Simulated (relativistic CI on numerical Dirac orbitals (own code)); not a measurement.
Bh13+: q coefficients and field-shift factors

Method of calculation: Dirac-Coulomb-Breit CI, KLI orbitals optimised for each configuration, derivatives by finite differences, unscaled Slater integrals, QED left out (own radial code, finite nucleus).

Configuration list (outside the closed core [Xe] 4f14 5d10 6p6): 5f8 6s2, 5f10, 5f9 6s. Levels of other configurations are missing.

With x = (α/α₀)² − 1 an excitation energy changes as ω = ω₀ + qx; K = 2q/ω₀ is the relative enhancement. Terms are leading LS components, so labels can repeat. The field-shift factor is F = δν/δ⟨r²⟩ for the transition from the lowest level.

Lowest level 5f8 6s2 7F_6.

```csv
Level,ω₀ (cm⁻¹),q (cm⁻¹),K,F (GHz/fm²)
5f8 6s2 5D_4,7013.3,-5229,-1.49,-0.724
5f8 6s2 5D_2,19856.8,949.2,0.0956,3.66
5f8 6s2 7F_5,21506.9,28260,2.63,13.9
5f8 6s2 7F_3,27117.4,27300,2.01,14.5
5f8 6s2 7F_0,30930.6,17280,1.12,11.4
5f8 6s2 7F_6,31993.2,11450,0.716,9.51
5f8 6s2 7F_1,33868.3,31410,1.85,17.1
5f8 6s2 7F_4,41728.8,17060,0.818,13.2
5f8 6s2 5L_10,46108.1,18320,0.795,14.4
5f8 6s2 3I_7,46960.7,16660,0.709,13.9
5f8 6s2 5H_5,51387.9,21420,0.834,16.4
5f8 6s2 3K_8,52536.1,18700,0.712,15.6
5f8 6s2 7F_4,53192.5,48220,1.81,26.4
5f8 6s2 5G_3,54573.1,22470,0.824,17.3
5f8 6s2 5L_9,55177.2,21400,0.776,17
5f8 6s2 7F_2,56887.2,35790,1.26,22.5
5f8 6s2 3H_6,57574.1,21240,0.738,17.3
5f8 6s2 5G_5,58336.9,17000,0.583,15.8
5f8 6s2 5G_2,59982.8,28070,0.936,20.2
5f8 6s2 3I_7,63370.0,18960,0.598,17.4
5f8 6s2 3H_6,65641.3,37490,1.14,24.6
5f8 6s2 5F_4,67299.1,27850,0.828,21.2
5f8 6s2 5D_3,67643.9,24110,0.713,19.9
```

At this charge energies of transitions that change n are usually good to better than 1 %, and those within a shell (Δn = 0) to a few per cent. Terms inside the open d or f shell come out 10 to 20 % too wide with unscaled integrals. Levels and lines within the n = 5 or 6 shells can be off by up to 10 % or somewhat more, and those that change n by about 2 %, since core polarisation is missing.
